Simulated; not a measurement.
Se, configuration [Ar] 3d10 4s2 4p3 4d1 (not the ground configuration).

Method: scalar-relativistic Kohn-Sham, LDA (Slater exchange, Perdew-Zunger correlation), spin-polarised, spherical densities, finite nucleus; open shells are filled with parallel spins first; Fermi nuclear charge, rms radius 4.14 fm; computed with a radial shooting solver on a logarithmic mesh with Libxc functionals.

Energy parts (eV):
| part | energy |
|---|---|
| total | -66028.508 |
| kinetic | 67353.709 |
| electron-nucleus | -159094.240 |
| Hartree | 28009.822 |
| exchange-correlation | -2297.800 |

Orbitals (lengths in bohr, moments of r in powers of bohr; <r^-3> diverges for s and p1/2; r(max) is where P^2 peaks):
| orbital | occ. | eigenvalue (eV) | r(max) | <r^-3> |
|---|---|---|---|---|
| 1s up | 1 | -12489.26 | 0.02884 | - |
| 1s down | 1 | -12489.08 | 0.02884 | - |
| 2s up | 1 | -1610.332 | 0.1647 | - |
| 2s down | 1 | -1610.216 | 0.1647 | - |
| 2p up | 3 | -1418.606 | 0.1317 | 1225 |
| 2p down | 3 | -1418.439 | 0.1317 | 1225 |
| 3s up | 1 | -218.3402 | 0.5028 | - |
| 3s down | 1 | -218.1035 | 0.5028 | - |
| 3p up | 3 | -158.3952 | 0.5004 | 174.3 |
| 3p down | 3 | -158.1238 | 0.5004 | 174.5 |
| 3d up | 5 | -59.1060 | 0.4513 | 19.95 |
| 3d down | 5 | -58.7274 | 0.4511 | 20.06 |
| 4s up | 1 | -23.2079 | 1.492 | - |
| 4s down | 1 | -20.8548 | 1.479 | - |
| 4p up | 3 | -11.7944 | 1.748 | 13.34 |
| 4p down | 0 | -9.4624 | 1.745 | 13.11 |
| 5s up | 0 | -2.5457 | 4.729 | - |
| 5s down | 0 | -1.7561 | 5.132 | - |
| 5p up | 0 | -1.1705 | 6.895 | 0.7777 |
| 4d up | 1 | -0.7104 | 4.804 | 0.1419 |
| 5p down | 0 | -0.7021 | 8.067 | 0.4927 |
| 4d down | 0 | -0.1783 | 10.57 | 0.01853 |

The highest occupied level is 4d up at -0.710 eV. The configuration is held as typed, so some empty levels lie below it. The density falls to 0.001 e/bohr^3 at r = 4.27 bohr.

The calculation behind this took 0.2 s of wall time on one thread of Arm Neoverse V2. The host was shared with other jobs.
